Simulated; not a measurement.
Reaction (ligand exchange at the Si–C bond): `Cl[SiH2]C[SiH2]Cl` + `O[SiH](Cl)Cl` → `Cl[SiH2]O[SiH](Cl)Cl` + `C[SiH2]Cl`

Isolated molecules relaxed with PBE0-D4/def2-TZVP; ΔE leaves out vibrations. CBS: MP2 limit from def2 TZ/QZ plus the TZ coupled-cluster correction, frozen cores. This one scheme is used for every species. DFT in def2-TZVPP. One conformer a species, not always the lowest.

CCSD(T)/CBS gives -108.1 kJ/mol.

Q: Another level gave -110.4 kJ/mol. Which?
A. CCSD/def2-TZVPP
B. PBE/def2-TZVPP
C. HF/def2-TZVPP
D. r2SCAN/def2-TZVPP

A: A. CCSD/def2-TZVPP -110.4, r2SCAN -105.8, HF/def2-TZVPP -127.6, PBE -93.4 kJ/mol.

Largest T1 diagnostic among the species: 0.010.

From PBE to PBE0 (25 % exact exchange), in def2-TZVPP and without D4, ΔE moves by −4.6 kJ/mol. In def2-TZVPP, CCSD(T) changes the Hartree–Fock value by +20.2 kJ/mol (the triples alone add +2.9 kJ/mol) and MP2 changes it by +20.0 kJ/mol.

CCSD(T)/CBS has its own doubt, a few kJ/mol and more with outer-core shells, so smaller differences from it don't rank the levels.

Wall-clock times of runs on species here: PBE0-D4/def2-TZVP vibrational analysis (2 runs), 74 to 90 s each. They ran on 2 threads (processor not recorded), plus one NVIDIA H100 GPU for one of the runs. Some shared GPUs; development build.
